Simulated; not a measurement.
Results of a calculation; reference values are marked as such.
Species: Zn2+. Configuration: [Ar] 3d10.

Level of theory: scalar-relativistic Kohn-Sham, LDA (Slater exchange, Perdew-Wang correlation), spin-unpolarised, spherical densities, finite nucleus; Fermi nuclear charge, rms radius 3.9283 fm (a radial shooting solver on a logarithmic mesh with Libxc functionals).

Energy parts (hartree):
total: -1792.24768
kinetic: 1820.06255
electron-nucleus: -4300.33761
Hartree: 756.33333
exchange-correlation: -68.30595

Orbitals (lengths in bohr, moments of r in powers of bohr; r(max) is where P^2 peaks; r(90%) holds 90 % of the orbital's charge):
| orbital | occ. | eigenvalue (hartree) | <r^2> | r(90%) | r(max) | <1/r> |
|---|---|---|---|---|---|---|
| 1s | 2 | -350.1559 | 0.003415 | 0.0900 | 0.03296 | 30.18 |
| 2s | 2 | -43.24532 | 0.06059 | 0.351 | 0.1896 | 6.574 |
| 2p | 6 | -37.63500 | 0.04830 | 0.324 | 0.1521 | 6.458 |
| 3s | 2 | -5.49779 | 0.5395 | 1.03 | 0.5889 | 2.086 |
| 3p | 6 | -3.83154 | 0.6040 | 1.11 | 0.5925 | 1.933 |
| 3d | 10 | -1.14755 | 1.019 | 1.54 | 0.5643 | 1.532 |

The highest occupied level is 3d at -31.226 eV. Summed over all electrons, <r^2> = 15.31 bohr^2, which gives a Langevin (diamagnetic) susceptibility term of -12.1 x 10^-6 cm^3/mol. For comparison, the ionisation energy in NIST's Atomic Spectra Database is 39.723 eV (measured). In exact Kohn-Sham theory the highest level is minus the ionisation energy, but local and semilocal functionals leave it too shallow, through self-interaction and a potential that decays too fast; potentials with the right tail come closer. The density falls to 0.001 e/bohr^3 at r = 2.88 bohr.

The calculation behind this took 0.09 s (wall time) on one thread (processor not recorded).
